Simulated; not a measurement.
Geometry (Å), basis cc-pVTZ:
```xyz
3

Se     0.03251    -0.01627     0.34069
Br     1.12402    -2.26001    -0.38258
Br    -1.15561     2.27582     0.05162
```

Output of a run of the program:

```
Functional definition: HF
integrals: 0.11 GiB planned
798 factors; integrals over basis functions are off by at most 2.7e-1 eV
498 factors; integrals over basis functions are off by at most 1.3e2 eV
mean field: 0.89 GiB planned
mean field evaluation 1: about -205306.3381 eV, gradient 1.1e1 eV
mean field evaluation 2: about -205307.1053 eV, gradient 5.9e0 eV
mean field evaluation 4: about -205307.3588 eV, gradient 7.7e-1 eV
mean field evaluation 8: about -205307.3783 eV, gradient 9.4e-6 eV
mean field evaluation 16: about -205307.2346 eV, gradient 1.8e0 eV
mean field evaluation 32: about -205307.1494 eV, gradient 4.6e-5 eV
mean field -205307.37833989 eV, -7544.9069916516 hartree, gradient 9.4e-6 eV, S^2 0.762923; 6 other end points of the search recorded, 0 dependent functions left out
42 core orbitals not correlated
reference -205307.37833989 eV, -7544.9069916516 hartree; 11, 10 occupied and 76, 77 virtual orbitals, 498 factors
second order -12.75479771 eV of doubles, -0.00000000 eV of singles
Total energy: -205320.13313759 eV, -7545.3757218218 hartree
```

### Question
Write an input that produces this run.

### Answer
This is not unique; one that fits is 
Input:
```yaml
crystal:
  periodic: [false, false, false]
  atoms:
    - {symbol: Se, position_ang: [0.03251397, -0.01627169, 0.34068713]}
    - {symbol: Br, position_ang: [1.12402019, -2.26001461, -0.38257515]}
    - {symbol: Br, position_ang: [-1.15560518, 2.27582139, 0.05162194]}
basis:
  gaussian:
    orbitals: cc-pVTZ
    fitting: {mean_field: def2-universal-jkfit, correlation: cc-pVTZ-RIFIT.json}
total_charge: -1
magnetization: {spin_polarized: true, initial_magnetization: 1}
correlation: {method: mp2, electrons: outside_noble_gas}
```
A basis named .json is the Basis Set Exchange file of that set.
